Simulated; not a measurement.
Results of a calculation; reference values are marked as such.
These are the eigenvalues of the occupied orbitals of an atom or ion with whole-number occupations (hartree). Level of theory: Dirac Kohn-Sham, PBE, spin-unpolarised, spherical densities, finite nucleus; Fermi nuclear charge, rms radius of each element as measured or else 0.836 A^(1/3) + 0.57 fm (a radial shooting solver on a logarithmic mesh with Libxc functionals).

orbital  eigenvalue
1s1/2     -7566.421
2s1/2     -1558.136
2p1/2     -1523.514
2p3/2     -1058.693
3s1/2     -420.2411
3p1/2     -402.1928
3p3/2     -289.2829
3d3/2     -259.9590
3d5/2     -241.3698
4s1/2     -121.7761
4p1/2     -112.6789
4p3/2     -80.22478
4d3/2     -65.87215
4d5/2     -60.79483
4f5/2     -42.00057
4f7/2     -40.49360
5s1/2     -32.54287
5p1/2     -28.37966
5p3/2     -18.91112
5d3/2     -12.79495
5d5/2     -11.48114
6s1/2      -6.39995
6p1/2      -4.83286
5f5/2      -4.20288
5f7/2      -3.91128
6p3/2      -2.72337
6d3/2      -0.89093
6d5/2      -0.70990
7s1/2      -0.66462
7p1/2      -0.31323
7p3/2      -0.12139

Which element is it, and in what charge state? The configuration may be excited. Open shells, if any, are shared by 2j + 1.

Answer. Z = 115, moscovium, charge 0: Mc in [Rn] 5f14 6d10 7s2 7p3. The list shows which subshells hold electrons but not how many an open one holds; the 1s level, -7566.4 hartree, gives Z - s = 123.0 by -(Z - s)^2/2, which with screening and relativity narrows Z to a few neighbours, and the depths of the outer levels then fix element, charge and occupations together.

The calculation behind this took 0.26 s on one thread (processor not recorded).
